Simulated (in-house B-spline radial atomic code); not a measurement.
Whole-atom quantities along the 72-electron series, configuration [Xe] 4f14 5d4. Breit and QED terms are first order and not part of the total energy; the density at the nucleus is averaged over the nuclear charge. Computed with an all-electron radial atomic-structure program (B-spline basis): Dirac-Hartree-Fock, average of the configuration, finite nuclei.

| ion | Z | E/Z² (Eh) | Σ<r²> (bohr²) | n(0)/Z³ (bohr⁻³) | Lamb diamagnetic shielding (ppm) | repulsion over attraction | Breit energy (eV) | self-energy (eV) | vacuum polarisation (eV) | Dirac less non-relativistic energy (Eh) |
| --- | --- | --- | --- | --- | --- | --- | --- | --- | --- | --- |
| W2+ | 74 | -2.9502 | 41.718 | 3.2259 | 9670.55 | 0.14808 | 458.76 | 381.09 | -68.683 | -868.59 |
| Re3+ | 75 | -2.9699 | 36.416 | 3.3573 | 9873.28 | 0.14698 | 480.8 | 401.35 | -73.384 | -923.16 |
| Os4+ | 76 | -2.9896 | 32.588 | 3.4867 | 10077.4 | 0.14581 | 503.61 | 422.51 | -78.367 | -980.47 |
| Ir5+ | 77 | ? | ? | ? | ? | ? | ? | ? | ? | ? |
| Pt6+ | 78 | -3.0287 | 27.137 | 3.7846 | 10491.1 | 0.14332 | 551.69 | 467.69 | -89.306 | -1104 |
| Au7+ | 79 | -3.0481 | 25.067 | 3.9452 | 10700.8 | 0.14203 | 576.99 | 491.79 | -95.291 | -1170.42 |
| Hg8+ | 80 | -3.0675 | 23.285 | 4.1094 | 10912.8 | 0.14071 | 603.15 | 516.97 | -101.64 | -1240.1 |
| Tl9+ | 81 | -3.0868 | 21.728 | 4.288 | 11127 | 0.13937 | 630.21 | 543.26 | -108.4 | -1313.22 |
| Pb10+ | 82 | -3.1061 | 20.353 | 4.4716 | 11343.7 | 0.13801 | 658.17 | 570.71 | -115.57 | -1389.86 |
| Bi11+ | 83 | -3.1254 | 19.126 | 4.6675 | 11562.9 | 0.13664 | 687.08 | 599.38 | -123.19 | -1470.22 |
| Po12+ | 84 | -3.1446 | 18.024 | 4.8656 | 11784.7 | 0.13526 | 716.94 | 629.31 | -131.28 | -1554.39 |
| At13+ | 85 | -3.1638 | 17.027 | 5.1025 | 12009.5 | 0.13388 | 747.8 | 660.55 | -139.93 | -1642.72 |
| Rn14+ | 86 | -3.1829 | 16.12 | 5.2738 | 12236.7 | 0.13249 | 779.63 | 693.14 | -148.96 | -1734.8 |
| Fr15+ | 87 | ? | ? | ? | ? | ? | ? | ? | ? | ? |
| Ra16+ | 88 | -3.2213 | 14.531 | 5.7752 | 12701.4 | 0.1297 | 846.51 | 762.75 | -169.04 | -1932.85 |
| Ac17+ | 89 | -3.2405 | 13.831 | 6.0853 | 12939.1 | 0.1283 | 881.61 | 799.91 | -180.15 | -2039.09 |
| Th18+ | 90 | -3.2596 | 13.184 | 6.3179 | 13179.5 | 0.12691 | 917.77 | 838.72 | -191.72 | -2149.69 |
| Pa19+ | 91 | ? | ? | ? | ? | ? | ? | ? | ? | ? |
| U20+ | 92 | -3.2981 | 12.028 | 6.9193 | 13672.4 | 0.12412 | 993.69 | 921.71 | -217.39 | -2386.98 |
| Np21+ | 93 | -3.3175 | 11.509 | 7.3554 | 13925.9 | 0.12272 | 1033.56 | 966.14 | -231.81 | -2514.57 |

(1) Fill in the row of Ir5+.

(2) Fill in the row of Fr15+.

(3) Fill in the row of Pa19+.

(4) With what power of Z does the column «Dirac less non-relativistic energy (Eh)» change over this range?

Results:

(1) E/Z² (Eh): -3.0091; Σ<r²> (bohr²): 29.592; n(0)/Z³ (bohr⁻³): 3.6358; Lamb diamagnetic shielding (ppm): 10283.3; repulsion over attraction: 0.14459; Breit energy (eV): 527.24; self-energy (eV): 444.61; vacuum polarisation (eV): -83.676; Dirac less non-relativistic energy (Eh): -1040.74.

(2) E/Z² (Eh): -3.2021; Σ<r²> (bohr²): 15.291; n(0)/Z³ (bohr⁻³): 5.5227; Lamb diamagnetic shielding (ppm): 12467.5; repulsion over attraction: 0.1311; Breit energy (eV): 812.54; self-energy (eV): 727.18; vacuum polarisation (eV): -158.7; Dirac less non-relativistic energy (Eh): -1831.59.

(3) E/Z² (Eh): -3.2789; Σ<r²> (bohr²): 12.585; n(0)/Z³ (bohr⁻³): 6.6876; Lamb diamagnetic shielding (ppm): 13424.7; repulsion over attraction: 0.12551; Breit energy (eV): 955.19; self-energy (eV): 879.31; vacuum polarisation (eV): -204.37; Dirac less non-relativistic energy (Eh): -2266.16.

(4) A fit of the logarithm of its size against log Z from Z = 74 to 93 has slope 4.65. An unscreened hydrogenic electron would give 4 at low Z; screening and relativity both raise the apparent power.

Time and hardware: 40 timed runs behind this took 0.07 to 2.2 s of wall time each (median 0.61 s), on one thread (processor not recorded).
